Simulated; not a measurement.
Charge is removed step by step from the 6d5/2 level of neutral tennessine, starting from [Rn] 5f14 6d(3/2: 4, 5/2: 6) 7s2 7p5. All-electron calculation, Dirac Kohn-Sham, LDA (Slater exchange, Perdew-Wang correlation), spin-unpolarised, spherical densities, finite nucleus; open shells fill j = l - 1/2 first; Fermi nuclear charge, rms radius 6.13 fm (estimated from 0.836 A^(1/3) + 0.57 fm). Program: a radial shooting solver on a logarithmic mesh with Libxc functionals.

| removed (e) | E - E(0) (eV) | eigenvalue (eV) | E minus straight line (eV) |
|---|---|---|---|
| 0 | 0.000 | -27.436 | 0.000 |
| 0.125 | 3.514 | -28.800 | -0.626 |
| 0.25 | 7.201 | -30.193 | -1.079 |
| 0.375 | 11.064 | -31.612 | -1.356 |
| 0.5 | 15.105 | -33.057 | -1.455 |
| 0.625 | 19.329 | -34.525 | -1.371 |
| 0.75 | 23.737 | -36.015 | -1.102 |
| 0.875 | 28.333 | -37.526 | -0.646 |
| 1 | 33.120 | -39.056 | 0.000 |

Removing the whole electron costs 33.120 eV by Delta-SCF, against 27.436 eV from minus the eigenvalue at the starting occupation. Slater's transition state (half an electron removed) gives 33.057 eV. Integrating minus the eigenvalue over the occupation (Janak's theorem) gives 33.120 eV. The mean slope of the eigenvalue, de/dn, is 11.6 eV per electron.

Timing: 9 timed runs behind this took 0.16 s of wall time each, on one thread (processor not recorded).
